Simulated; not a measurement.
Relaxation of CH5AlBClO (10 atoms, charge 0, multiplicity 1), to a largest force component of 0.02 eV/Å in at most 40 steps.

Computed with UKS PBE0-D4/STO-3G.

```xyz
10
Properties=species:S:1:pos:R:3
B -0.074 1.083 1.694
C -0.373 0.252 0.378
O 0.827 -0.259 -0.079
Al 0.667 -1.272 -1.594
Cl 0.651 -0.333 -3.599
H 0.967 1.272 2.122
H -1.007 1.658 2.221
H -0.787 0.936 -0.396
H -1.068 -0.547 0.693
H 0.280 -2.842 -1.437
```

Where does it end, and by what steps?

The run ended unconverged. Limits of this set-up: minimal basis. After 39 steps the energy has fallen by 1.864 eV; Cl5 moved furthest, 2.48 Å.

| step | energy less start (eV) | largest force component (eV/Å) | accepted |
| --- | --- | --- | --- |
| 0 | 0.0000 | 3.808 | yes |
| 2 | -0.9161 | 0.881 | yes |
| 4 | -1.0458 | 1.070 | yes |
| 6 | -1.2021 | 0.775 | yes |
| 8 | -1.3331 | 0.221 | yes |
| 10 | -1.3588 | 0.130 | yes |
| 12 | -1.3630 | 0.050 | yes |
| 14 | -1.3667 | 0.231 | no |
| 16 | -1.3720 | 0.085 | yes |
| 18 | -1.3743 | 0.106 | yes |
| 20 | -1.3760 | 0.075 | yes |
| 22 | -1.3778 | 0.091 | yes |
| 24 | -1.3782 | 0.154 | no |
| 26 | -1.3807 | 0.092 | yes |
| 28 | -1.3821 | 0.118 | yes |
| 30 | -1.3854 | 0.194 | yes |
| 32 | -1.3926 | 0.095 | yes |
| 34 | -1.4080 | 0.247 | yes |
| 36 | -1.4458 | 0.453 | yes |
| 38 | -1.6246 | 0.571 | yes |
| 39 | -1.8638 | 0.720 | yes |

```xyz
10
Properties=species:S:1:pos:R:3
B 0.193 1.044 0.731
C -0.929 -0.052 0.452
O -0.463 -1.359 -0.003
Al 0.769 -1.205 -1.139
Cl 1.156 0.857 -1.486
H 1.237 0.696 1.198
H -0.157 2.176 0.882
H -1.703 0.348 -0.249
H -1.482 -0.207 1.417
H 1.463 -2.349 -1.800
```

Time of the run: 2.8 min on 1 thread of Arm Neoverse V1, on a shared host, peak memory 0.2 GiB.
